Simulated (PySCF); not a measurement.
C₃HBrCl₂, SMILES C(=C=C(Cl)Cl)Br. Heavy atoms are numbered as in [Cl:1][C:2]([Cl:3])=[C:4]=[CH:5][Br:6]. Hydrogens are named by the atom that carries them.

Geometry optimised at TPSSh-D3(BJ)/def2-SVP. The structure was generated by enumeration, and PubChem lists no compound with its InChIKey, so it may never have been made.

These are HF/def2-TZVP run with PySCF values and carry that method's errors.

ESP charges are fitted to the potential on shells at 1.4 to 2.0 van der Waals radii. Atomic charges (e), one atom of each kind:

| atom | Löwdin | ESP fit | IAO | meta-Löwdin |
|---|---|---|---|---|
| Cl1 | 0.39 | -0.01 | 0.01 | -0.01 |
| C2 | (withheld) | -0.04 | -0.03 | 0.01 |
| C4 | -0.14 | 0.12 | -0.02 | -0.02 |
| C5 (CH) | -0.37 | -0.29 | -0.19 | -0.12 |
| Br6 | (withheld) | -0.01 | 0.03 | -0.01 |
| H on C5 | (withheld) | 0.25 | 0.19 | 0.16 |

Question: Some entries are withheld; supply them. (The exact figures need the calculation; the answer reports its results.)

Answer: 
- C2, Löwdin: -0.73
- Br6, Löwdin: 0.32
- H on C5, Löwdin: 0.14

Question: Give the Mayer and Wiberg (Löwdin basis) orders of the bonds. (An estimate is asked for; the answer gives what the named calculation found.)

Answer: 
```
bond    Mayer  Wiberg
------  -----  ------
Cl1–C2   1.17    1.67
C2–Cl3   1.17    1.67
C2–C4    1.69    2.04
C4–C5    1.89    2.11
C5–Br6   1.10    1.57
```
